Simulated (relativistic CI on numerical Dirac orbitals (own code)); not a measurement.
## Sensitivity of the levels of Hs LXXX to α and to the nuclear radius

These numbers are calculated, not measured: Dirac-Coulomb-Breit CI, orbitals from a KLI potential per configuration, derivatives by finite differences, unscaled Slater integrals, QED left out (own radial code, finite nucleus).

Configuration list (outside the closed core [Ar] 3d10): 4s, 4p, 4d, 4f, 5s, 5p, 5d, 5f. Levels of other configurations are missing.

With x = (α/α₀)² − 1 an excitation energy changes as ω = ω₀ + qx; K = 2q/ω₀ is the relative enhancement. Terms are leading LS components, so labels can repeat. The field-shift factor is F = δν/δ⟨r²⟩ for the transition from the lowest level.

Lowest level 4s ²S1/2.

| Level | ω₀ (cm⁻¹) | q (cm⁻¹) | K | F (GHz/fm²) |
| --- | --- | --- | --- | --- |
| 4p ²P°1/2 | 1629844 | 439000 | 0.539 | -63200 |
| 4p ²P°3/2 | 8010312 | 1.096e+07 | 2.74 | -78600 |
| 4d ²D3/2 | 10205802 | 1.119e+07 | 2.19 | -78400 |
| 4d ²D5/2 | 11391060 | 1.247e+07 | 2.19 | -78200 |
| 4f ²F°5/2 | 13615963 | 1.242e+07 | 1.82 | -77600 |
| 4f ²F°7/2 | 13993612 | 1.278e+07 | 1.83 | -77500 |
| 5s ²S1/2 | 23662930 | 6.676e+06 | 0.564 | -40900 |
| 5p ²P°1/2 | 24460288 | 6.851e+06 | 0.56 | -70300 |
| 5p ²P°3/2 | 27507563 | 1.177e+07 | 0.856 | -77700 |
| 5d ²D3/2 | 28574159 | 1.188e+07 | 0.831 | -77600 |
| 5d ²D5/2 | 29160680 | 1.251e+07 | 0.858 | -77500 |
| 5f ²F°5/2 | 30162955 | 1.249e+07 | 0.828 | -77200 |
| 5f ²F°7/2 | 30370895 | 1.269e+07 | 0.836 | -77200 |

At this charge energies of transitions that change n are usually good to better than 1 %, and those within a shell (Δn = 0) to a few per cent.
